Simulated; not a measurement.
Values are calculated unless marked as measured or tabulated.
Species: Md31+. Configuration: [Xe] 4f14 5d1 5f1 (not the ground configuration).

Code: a radial shooting solver on a logarithmic mesh with Libxc functionals. Model: scalar-relativistic Kohn-Sham, HCTH/407, spin-unpolarised, spherical densities, finite nucleus; Fermi nuclear charge, rms radius 5.89 fm (estimated from 0.836 A^(1/3) + 0.57 fm).

Energy parts (Ry):
total: -70409.6551
kinetic: 86673.5147
electron-nucleus: -176875.4945
Hartree: 20868.5508
exchange-correlation: -1076.2261

Orbitals (lengths in bohr, moments of r in powers of bohr):
orbital,occ.,eigenvalue (Ry),<r>,<r^4>,<1/r>
1s,2,-10812.11,0.01181,1.172e-07,146.6
2s,2,-2154.671,0.04951,0.00001524,34.65
2p,6,-1738.399,0.04750,0.00001544,27.27
3s,2,-609.7882,0.1280,0.0005339,12.65
3p,6,-496.5036,0.1344,0.0006886,10.62
3d,10,-412.2847,0.1228,0.0005377,9.733
4s,2,-210.9733,0.2732,0.01007,5.585
4p,6,-173.7736,0.2976,0.01455,4.788
4d,10,-141.4689,0.3058,0.01735,4.333
4f,14,-109.2536,0.2922,0.01626,4.011
5s,2,-94.75019,0.5274,0.1303,2.742
5p,6,-81.40640,0.5799,0.1920,2.405
5d,1,-68.68670,0.6243,0.2656,2.164
5f,1,-56.04869,0.6660,0.3620,1.937
6s,0,-53.71249,0.8924,1.033,1.597
6p,0,-47.73693,0.9740,1.470,1.432

The highest occupied level is 5f at -762.58 eV. The electron density at the nucleus is 1.495e+07 e/bohr^3 (large components only). The density falls to 0.001 e/bohr^3 at r = 1.45 bohr. Summed over all electrons, <r^2> = 7.399 bohr^2, which gives a Langevin (diamagnetic) susceptibility term of -5.86 x 10^-6 cm^3/mol.

Time and hardware: the calculation behind this took 0.21 s of wall time on one thread (processor not recorded).
